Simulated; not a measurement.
Values are calculated unless marked as measured or tabulated.
Ge2+, configuration [Ar] 3d10 4s2 (the NIST ground configuration).

Code: a radial shooting solver on a logarithmic mesh with Libxc functionals. Model: scalar-relativistic Kohn-Sham, BLYP, spin-unpolarised, spherical densities, point nucleus.

Energy parts (eV):
part                       energy
total                  -57100.282
kinetic                 58138.461
electron-nucleus      -137012.570
Hartree                 23934.955
exchange-correlation    -2161.128

Orbitals (lengths in bohr, moments of r in powers of bohr; <r^-3> diverges for s and p1/2):
| orbital | occ. | eigenvalue (eV) | <1/r> | <r^-3> | <r^2> |
|---|---|---|---|---|---|
| 1s | 2 | -10984.28 | 32.38 | - | 0.002973 |
| 2s | 2 | -1392.019 | 7.106 | - | 0.05204 |
| 2p | 6 | -1219.220 | 6.968 | 995.2 | 0.04135 |
| 3s | 2 | -188.1331 | 2.284 | - | 0.4497 |
| 3p | 6 | -135.3632 | 2.131 | 134.8 | 0.4929 |
| 3d | 10 | -49.0929 | 1.786 | 14.24 | 0.6848 |
| 4s | 2 | -29.3279 | 0.6747 | - | 4.296 |

The highest occupied level is 4s at -29.328 eV. Summed over all electrons, <r^2> = 19.66 bohr^2, which gives a Langevin (diamagnetic) susceptibility term of -15.6 x 10^-6 cm^3/mol. For comparison, the ionisation energy in NIST's Atomic Spectra Database is 34.058 eV (measured). In exact Kohn-Sham theory the highest level is minus the ionisation energy, but local and semilocal functionals leave it too shallow, through self-interaction and a potential that decays too fast; potentials with the right tail come closer. The density falls to 0.001 e/bohr^3 at r = 3.41 bohr.

The calculation behind this took 0.1 s of wall time on one thread (processor not recorded).
